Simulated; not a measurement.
The numbers below are computed, except where a source is named.
Species: Gd3+. Configuration: [Kr] 4d10 4f7 5s1 5p6 5d1 (not the ground configuration). Level of theory: Dirac Kohn-Sham, PBEsol, spin-unpolarised, spherical densities, finite nucleus; open shells fill j = l - 1/2 first; Fermi nuclear charge, rms radius 5.1569 fm (a radial shooting solver on a logarithmic mesh with Libxc functionals).

Radial electron density D(r) = 4 pi r^2 rho(r):

```
   r/bohr * D(r) (the largest magnitude, 113, reaches the edge; | marks zero)
 0.003498 |             *
  0.00404 |               *
 0.004703 |                   *
 0.005475 |                      *
 0.006323 |                          *
 0.007361 |                              *
  0.00857 |                                  *
 0.009897 |                                     *
  0.01152 |                                        *
  0.01341 |                                         *
  0.01549 |                                          *
  0.01803 |                                         *
  0.02099 |                                       *
  0.02425 |                                      *
  0.02823 |                                     *
  0.03286 |                                     *
  0.03795 |                                       *
  0.04418 |                                            *
  0.05143 |                                                 *
   0.0594 |                                                     *
  0.06915 |                                                      *
   0.0805 |                                                    *
  0.09297 |                                               *
   0.1082 |                                          *
    0.126 |                                        *
   0.1455 |                                           *
   0.1694 |                                              *
   0.1972 |                                               *
   0.2278 |                                           *
   0.2651 |                                 *
   0.3087 |                        *
   0.3565 |                    *
    0.415 |                    *
   0.4831 |                       *
   0.5579 |                       *
   0.6495 |                   *
   0.7562 |             *
   0.8733 |         *
    1.017 |      *
    1.184 |     *
    1.367 |    *
    1.591 |  *
    1.852 | *
    2.139 |*
    2.491 |*
    2.899 *
    3.348 *
    3.898 *
    4.538 *
    5.241 *
    6.101 *
```

D(r) has 4 maxima, at r = 0.0152, 0.0675, 0.188, 0.519 bohr, and minima at 0.0294, 0.124, 0.371 bohr, inside which lie 2.01, 11.20, 29.34 electrons.

Time and hardware: the run behind this needed 0.18 s (wall time) on one thread (processor not recorded).
